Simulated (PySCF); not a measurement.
# Ce(COT)(NH2)2 at several levels of theory

Computed with PySCF 2.14.0 (density fitting, no spin-orbit coupling) at the geometry relaxed with BP86:

```xyz
23
Ce(COT)(NH2)2 (singlet)
Ce    0.0000    0.0000   -0.5794
C     1.8507    0.0000    1.4839
C     1.3173    1.3101    1.3659
C     0.0000    1.8615    1.2592
C    -1.3173    1.3101    1.3659
C    -1.8507    0.0000    1.4839
C    -1.3173   -1.3101    1.3659
C     0.0000   -1.8615    1.2592
C     1.3173   -1.3101    1.3659
H     2.9522    0.0000    1.4561
H     2.1015    2.0801    1.2749
H     0.0000    2.9550    1.1159
H    -2.1015    2.0801    1.2749
H    -2.9522    0.0000    1.4561
H    -2.1015   -2.0801    1.2749
H     0.0000   -2.9550    1.1159
H     2.1015   -2.0801    1.2749
N     1.7059    0.0000   -2.0202
H     2.1183   -0.8207   -2.4888
H     2.1183    0.8207   -2.4888
N    -1.7059    0.0000   -2.0202
H    -2.1183    0.8207   -2.4888
H    -2.1183   -0.8207   -2.4888
```

```
 level                                                          basis    state  HOMO (eV)  gap (eV)  charge on Ce1 (e)  population of f-type functions on Ce1 (polarisation alone where 4f lies in the core)  dipole about the centre of mass (D)  largest force component (eV/Å)
  BP86  Ce lcecp-2-SVP with ECP46, C def2-SVP, H def2-SVP, N def2-SVP  singlet          –         –               0.83                                                                                  0.12                                 2.19                            0.01
  PBE0                                                       the same  singlet          –         –               1.10                                                                                  0.12                                 2.14                            0.35
  BLYP                                                       the same  singlet          –         –               0.74                                                                                  0.12                                 2.01                            0.28
revPBE                                                       the same  singlet          –         –               0.90                                                                                  0.12                                 2.19                            0.11
```

In the lcecp rows the 4f levels are missing from HOMO and gap, and the state counts the valence alone.

Charges are Mulliken's, which hang on the basis. The relaxation used the grid (50, 194), these runs (75, 302) or, all-electron (x2c bases, spin-free X2C Hamiltonian), (99, 590).

**Question.** What does PBE with Ce lcecp-2-SVP with ECP46, C def2-SVP, H def2-SVP, N def2-SVP give here?

**Answer.** state singlet, charge on Ce1 (e) 0.84, population of f-type functions on Ce1 (polarisation alone where 4f lies in the core) 0.12, dipole about the centre of mass (D) 2.20, largest force component (eV/Å) 0.07. Time: 82 s on 4 threads of AMD EPYC (Zen 3), with other jobs on the host, from an already converged density.

No frequency check is given that shows the relaxed geometry to be a minimum.
